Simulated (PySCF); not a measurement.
PySCF job for VOCl3, SMILES [O]=[V]([Cl])([Cl])[Cl], multiplicity 1, HF/def2-TZVP. Geometry: PBE-D3(BJ)/def2-SVP. The multiplicity is an assumed one; other spin states were not compared.

```python
import numpy as np
from pyscf import gto, scf, dft, lo
from pyscf.data import radii
from pyscf.prop.polarizability import rks as pol

mol = gto.M(
    atom='''
    V     0.00000000   -0.00000000   -0.26049669
    O    -0.00000000    0.00000000   -1.81889659
    Cl    1.76834289    1.02095324    0.40279601
    Cl   -1.76834288    1.02095325    0.40279601
    Cl   -0.00000001   -2.04190648    0.40279601
    ''',
    basis='def2-TZVP',
    charge=0,
    spin=0,
    symmetry=True,
    max_memory=1600,
    verbose=4,
)
mf = scf.RHF(mol).density_fit(auxbasis='def2-universal-jkfit')
mf.conv_tol = 1e-10
mf.max_cycle = 100
mf.kernel()
mf.analyze()

# [left out here: the lines that compute and print the populations, bond orders and multipoles]
```

It prints:

```
[...]
MO #100 (A" #37), energy= 1.83444536308206 occ= 0
MO #101 (A" #38), energy= 1.95453539959883 occ= 0
MO #102 (A" #39), energy= 2.05422836144568 occ= 0
MO #103 (A' #64), energy= 2.05422836157206 occ= 0
MO #104 (A" #40), energy= 2.07410236434538 occ= 0
MO #105 (A' #65), energy= 2.07874804764829 occ= 0
MO #106 (A" #41), energy= 2.07874804820314 occ= 0
MO #107 (A' #66), energy= 2.12617709953894 occ= 0
MO #108 (A' #67), energy= 2.13096277354541 occ= 0
MO #109 (A" #42), energy= 2.13096277353216 occ= 0
MO #110 (A' #68), energy= 2.16297868466442 occ= 0
MO #111 (A" #43), energy= 2.16297868486612 occ= 0
MO #112 (A" #44), energy= 2.17406771992434 occ= 0
MO #113 (A' #69), energy= 2.18142167115167 occ= 0
MO #114 (A' #70), energy= 2.1856178553881 occ= 0
MO #115 (A" #45), energy= 2.18561785629279 occ= 0
MO #116 (A' #71), energy= 2.21842797345207 occ= 0
MO #117 (A" #46), energy= 2.21842797331428 occ= 0
MO #118 (A' #72), energy= 2.22841028551518 occ= 0
MO #119 (A' #73), energy= 2.25349463069498 occ= 0
MO #120 (A' #74), energy= 2.33327294068553 occ= 0
MO #121 (A" #47), energy= 2.33327294099056 occ= 0
MO #122 (A" #48), energy= 2.35420758052124 occ= 0
MO #123 (A' #75), energy= 2.37510073640106 occ= 0
MO #124 (A" #49), energy= 2.37510073666945 occ= 0
MO #125 (A" #50), energy= 2.37574475949058 occ= 0
MO #126 (A' #76), energy= 2.37574475978013 occ= 0
MO #127 (A" #51), energy= 2.37584490161231 occ= 0
MO #128 (A' #77), energy= 2.37759558605909 occ= 0
MO #129 (A' #78), energy= 2.41060977594927 occ= 0
MO #130 (A' #79), energy= 2.42107566503412 occ= 0
MO #131 (A" #52), energy= 2.42107566477029 occ= 0
MO #132 (A' #80), energy= 2.44358766176179 occ= 0
MO #133 (A' #81), energy= 2.48322862233218 occ= 0
MO #134 (A" #53), energy= 2.48322862195596 occ= 0
MO #135 (A' #82), energy= 2.49302680611782 occ= 0
MO #136 (A' #83), energy= 2.54569633679193 occ= 0
MO #137 (A' #84), energy= 2.55121562111462 occ= 0
MO #138 (A" #54), energy= 2.55121562088596 occ= 0
MO #139 (A" #55), energy= 2.570135223061 occ= 0
MO #140 (A' #85), energy= 2.59845292344338 occ= 0
MO #141 (A" #56), energy= 2.59845292362516 occ= 0
MO #142 (A' #86), energy= 2.60111160161403 occ= 0
MO #143 (A" #57), energy= 2.63969946147913 occ= 0
MO #144 (A' #87), energy= 2.63969946155019 occ= 0
MO #145 (A" #58), energy= 2.74256981854132 occ= 0
MO #146 (A' #88), energy= 2.74256982047535 occ= 0
MO #147 (A' #89), energy= 2.75817486374061 occ= 0
MO #148 (A" #59), energy= 2.75817486372453 occ= 0
MO #149 (A' #90), energy= 2.78814116413167 occ= 0
MO #150 (A" #60), energy= 2.81825107737547 occ= 0
MO #151 (A" #61), energy= 2.82364490330893 occ= 0
MO #152 (A' #91), energy= 2.82364490536061 occ= 0
MO #153 (A" #62), energy= 2.84368798639902 occ= 0
MO #154 (A' #92), energy= 2.84368798654307 occ= 0
MO #155 (A' #93), energy= 2.99962993165656 occ= 0
MO #156 (A' #94), energy= 3.21847905047794 occ= 0
MO #157 (A" #63), energy= 3.21847904999162 occ= 0
MO #158 (A' #95), energy= 3.39625377047108 occ= 0
MO #159 (A' #96), energy= 3.51915922998637 occ= 0
MO #160 (A" #64), energy= 3.58503628224062 occ= 0
MO #161 (A' #97), energy= 3.58503628611073 occ= 0
MO #162 (A' #98), energy= 4.42306994310837 occ= 0
MO #163 (A" #65), energy= 5.49312921926244 occ= 0
MO #164 (A' #99), energy= 5.49408633456393 occ= 0
MO #165 (A' #100), energy= 5.5200737953935 occ= 0
MO #166 (A" #66), energy= 5.52007379544779 occ= 0
MO #167 (A' #101), energy= 5.82732392604589 occ= 0
MO #168 (A" #67), energy= 5.82732392592191 occ= 0
MO #169 (A' #102), energy= 6.43952630213739 occ= 0
MO #170 (A' #103), energy= 6.73215914673584 occ= 0
MO #171 (A" #68), energy= 6.7321591469902 occ= 0
MO #172 (A" #69), energy= 7.00369480639408 occ= 0
MO #173 (A' #104), energy= 7.00369480676856 occ= 0
MO #174 (A' #105), energy= 7.55938622184699 occ= 0
MO #175 (A" #70), energy= 11.4575493373244 occ= 0
MO #176 (A' #106), energy= 11.4625157977623 occ= 0
MO #177 (A' #107), energy= 11.4626337110262 occ= 0
MO #178 (A" #71), energy= 11.462633710792 occ= 0
MO #179 (A" #72), energy= 11.5284307952694 occ= 0
MO #180 (A' #108), energy= 11.5284307955866 occ= 0
MO #181 (A' #109), energy= 11.6177582434921 occ= 0
MO #182 (A" #73), energy= 11.6794635470031 occ= 0
MO #183 (A' #110), energy= 11.679463548179 occ= 0
MO #184 (A" #74), energy= 25.7480346887062 occ= 0
MO #185 (A' #111), energy= 25.7480346908764 occ= 0
MO #186 (A' #112), energy= 25.804814097685 occ= 0
MO #187 (A' #113), energy= 45.0767900343316 occ= 0
 ** Mulliken pop on meta-lowdin orthogonal AOs  **
 ** Mulliken pop  **
pop of  0 V 1s            2.00000
pop of  0 V 2s            1.99996
pop of  0 V 3s            1.99924
pop of  0 V 4s            0.35984
pop of  0 V 5s            0.00790
pop of  0 V 6s            0.00206
pop of  0 V 2px           2.00000
pop of  0 V 2py           2.00000
pop of  0 V 2pz           2.00000
pop of  0 V 3px           1.99773
pop of  0 V 3py           1.99773
pop of  0 V 3pz           1.99605
pop of  0 V 4px           0.00901
pop of  0 V 4py           0.00901
pop of  0 V 4pz           0.00608
pop of  0 V 5px           0.00829
pop of  0 V 5py           0.00829
pop of  0 V 5pz           0.00398
pop of  0 V 3dxy          0.47270
pop of  0 V 3dyz          0.59250
pop of  0 V 3dz^2         0.82365
pop of  0 V 3dxz          0.59250
pop of  0 V 3dx2-y2       0.47270
pop of  0 V 4dxy          0.00200
pop of  0 V 4dyz          0.00072
pop of  0 V 4dz^2         0.00936
pop of  0 V 4dxz          0.00072
pop of  0 V 4dx2-y2       0.00200
pop of  0 V 5dxy          0.00138
pop of  0 V 5dyz          0.00180
pop of  0 V 5dz^2         0.00108
pop of  0 V 5dxz          0.00180
pop of  0 V 5dx2-y2       0.00138
pop of  0 V 6dxy          0.00132
pop of  0 V 6dyz          0.00054
pop of  0 V 6dz^2         0.00094
pop of  0 V 6dxz          0.00054
pop of  0 V 6dx2-y2       0.00132
pop of  0 V 4f-3          0.00095
pop of  0 V 4f-2          0.00068
pop of  0 V 4f-1          0.00240
pop of  0 V 4f+0          0.00200
pop of  0 V 4f+1          0.00240
pop of  0 V 4f+2          0.00068
pop of  0 V 4f+3          0.00090
pop of  1 O 1s            1.99999
pop of  1 O 2s            1.85916
pop of  1 O 3s            0.00293
pop of  1 O 4s            0.00017
pop of  1 O 5s            0.00005
pop of  1 O 2px           1.57129
pop of  1 O 2py           1.57129
pop of  1 O 2pz           1.40818
pop of  1 O 3px           0.00196
pop of  1 O 3py           0.00196
pop of  1 O 3pz           0.00182
pop of  1 O 4px           0.00087
pop of  1 O 4py           0.00087
pop of  1 O 4pz           0.00055
pop of  1 O 3dxy          0.00001
pop of  1 O 3dyz          0.00471
pop of  1 O 3dz^2         0.00434
pop of  1 O 3dxz          0.00471
pop of  1 O 3dx2-y2       0.00001
pop of  1 O 4dxy          0.00001
pop of  1 O 4dyz          0.00033
pop of  1 O 4dz^2         0.00021
pop of  1 O 4dxz          0.00033
pop of  1 O 4dx2-y2       0.00001
pop of  1 O 4f-3          0.00000
pop of  1 O 4f-2          0.00000
pop of  1 O 4f-1          0.00015
pop of  1 O 4f+0          0.00016
pop of  1 O 4f+1          0.00015
pop of  1 O 4f+2          0.00000
pop of  1 O 4f+3          0.00000
pop of  2 Cl 1s           2.00000
pop of  2 Cl 2s           1.99995
pop of  2 Cl 3s           1.90436
pop of  2 Cl 4s           0.00199
pop of  2 Cl 5s           0.00010
pop of  2 Cl 2px          1.99999
pop of  2 Cl 2py          1.99999
pop of  2 Cl 2pz          1.99999
pop of  2 Cl 3px          1.73963
pop of  2 Cl 3py          1.82413
pop of  2 Cl 3pz          1.88838
pop of  2 Cl 4px          0.00079
pop of  2 Cl 4py          0.00073
pop of  2 Cl 4pz          0.00062
pop of  2 Cl 5px          0.00053
pop of  2 Cl 5py          0.00032
pop of  2 Cl 5pz          0.00025
pop of  2 Cl 6px          0.00010
pop of  2 Cl 6py          0.00009
pop of  2 Cl 6pz          0.00006
pop of  2 Cl 3dxy         0.00827
pop of  2 Cl 3dyz         0.00203
pop of  2 Cl 3dz^2        0.00281
pop of  2 Cl 3dxz         0.00512
pop of  2 Cl 3dx2-y2      0.00596
pop of  2 Cl 4dxy         0.00051
pop of  2 Cl 4dyz         0.00018
pop of  2 Cl 4dz^2        0.00021
pop of  2 Cl 4dxz         0.00036
pop of  2 Cl 4dx2-y2      0.00047
pop of  2 Cl 4f-3         0.00031
pop of  2 Cl 4f-2         0.00022
pop of  2 Cl 4f-1         0.00006
pop of  2 Cl 4f+0         0.00015
pop of  2 Cl 4f+1         0.00017
pop of  2 Cl 4f+2         0.00012
pop of  2 Cl 4f+3         0.00025
pop of  3 Cl 1s           2.00000
pop of  3 Cl 2s           1.99995
pop of  3 Cl 3s           1.90436
pop of  3 Cl 4s           0.00199
pop of  3 Cl 5s           0.00010
pop of  3 Cl 2px          1.99999
pop of  3 Cl 2py          1.99999
pop of  3 Cl 2pz          1.99999
pop of  3 Cl 3px          1.73963
pop of  3 Cl 3py          1.82413
pop of  3 Cl 3pz          1.88838
pop of  3 Cl 4px          0.00079
pop of  3 Cl 4py          0.00073
pop of  3 Cl 4pz          0.00062
pop of  3 Cl 5px          0.00053
pop of  3 Cl 5py          0.00032
pop of  3 Cl 5pz          0.00025
pop of  3 Cl 6px          0.00010
pop of  3 Cl 6py          0.00009
pop of  3 Cl 6pz          0.00006
pop of  3 Cl 3dxy         0.00827
pop of  3 Cl 3dyz         0.00203
pop of  3 Cl 3dz^2        0.00281
pop of  3 Cl 3dxz         0.00512
pop of  3 Cl 3dx2-y2      0.00596
pop of  3 Cl 4dxy         0.00051
pop of  3 Cl 4dyz         0.00018
pop of  3 Cl 4dz^2        0.00021
pop of  3 Cl 4dxz         0.00036
pop of  3 Cl 4dx2-y2      0.00047
pop of  3 Cl 4f-3         0.00031
pop of  3 Cl 4f-2         0.00022
pop of  3 Cl 4f-1         0.00006
pop of  3 Cl 4f+0         0.00015
pop of  3 Cl 4f+1         0.00017
pop of  3 Cl 4f+2         0.00012
pop of  3 Cl 4f+3         0.00025
pop of  4 Cl 1s           2.00000
pop of  4 Cl 2s           1.99995
pop of  4 Cl 3s           1.90436
pop of  4 Cl 4s           0.00199
pop of  4 Cl 5s           0.00010
pop of  4 Cl 2px          1.99999
pop of  4 Cl 2py          1.99999
pop of  4 Cl 2pz          1.99999
pop of  4 Cl 3px          1.86638
pop of  4 Cl 3py          1.69738
pop of  4 Cl 3pz          1.88838
pop of  4 Cl 4px          0.00069
pop of  4 Cl 4py          0.00083
pop of  4 Cl 4pz          0.00062
pop of  4 Cl 5px          0.00021
pop of  4 Cl 5py          0.00064
pop of  4 Cl 5pz          0.00025
pop of  4 Cl 6px          0.00008
pop of  4 Cl 6py          0.00011
pop of  4 Cl 6pz          0.00006
pop of  4 Cl 3dxy         0.00481
pop of  4 Cl 3dyz         0.00667
pop of  4 Cl 3dz^2        0.00281
pop of  4 Cl 3dxz         0.00049
pop of  4 Cl 3dx2-y2      0.00942
pop of  4 Cl 4dxy         0.00045
pop of  4 Cl 4dyz         0.00045
pop of  4 Cl 4dz^2        0.00021
pop of  4 Cl 4dxz         0.00008
pop of  4 Cl 4dx2-y2      0.00053
pop of  4 Cl 4f-3         0.00031
pop of  4 Cl 4f-2         0.00007
pop of  4 Cl 4f-1         0.00022
pop of  4 Cl 4f+0         0.00015
pop of  4 Cl 4f+1         0.00001
pop of  4 Cl 4f+2         0.00027
pop of  4 Cl 4f+3         0.00025
 [note: PySCF takes these on meta-Lowdin orbitals]
 ** Mulliken atomic charges  **
charge of    0V =      1.60391
charge of    1O =     -0.43623
charge of    2Cl =     -0.38923
charge of    3Cl =     -0.38923
charge of    4Cl =     -0.38923
Dipole moment(X, Y, Z, Debye):  0.00000, -0.00000,  0.65299
Mulliken charges [ 1.6134 -0.4977 -0.3719 -0.3719 -0.3719] spin [0. 0. 0. 0. 0.]
lowdin charges [-0.2204 -0.1898  0.1367  0.1367  0.1367] spin [0. 0. 0. 0. 0.]
meta_lowdin charges [ 1.6039 -0.4362 -0.3892 -0.3892 -0.3892] spin [0. 0. 0. 0. 0.]
IAO charges [ 1.7085 -0.47   -0.4128 -0.4128 -0.4128] spin [0. 0. 0. 0. 0.]
bond order V1-O2: Mayer 2.092, Wiberg (Lowdin) 2.795
bond order V1-Cl3: Mayer 0.993, Wiberg (Lowdin) 1.741
bond order V1-Cl4: Mayer 0.993, Wiberg (Lowdin) 1.741
bond order V1-Cl5: Mayer 0.993, Wiberg (Lowdin) 1.741
dipole / D [ 0.    -0.     0.653] traceless quadrupole (Buckingham) / D A [[ 1.0026 -0.      0.    ]
 [-0.      1.0026 -0.    ]
 [ 0.     -0.     -2.0051]]
ESP charges [ 0.3444 -0.1659 -0.0598 -0.0598 -0.0588]
Isotropic polarizability 68.9297708334
Polarizability anisotropy 14.5861905532
```

Self-consistency was reached.

Cost: about 50 core-seconds (a rough figure).
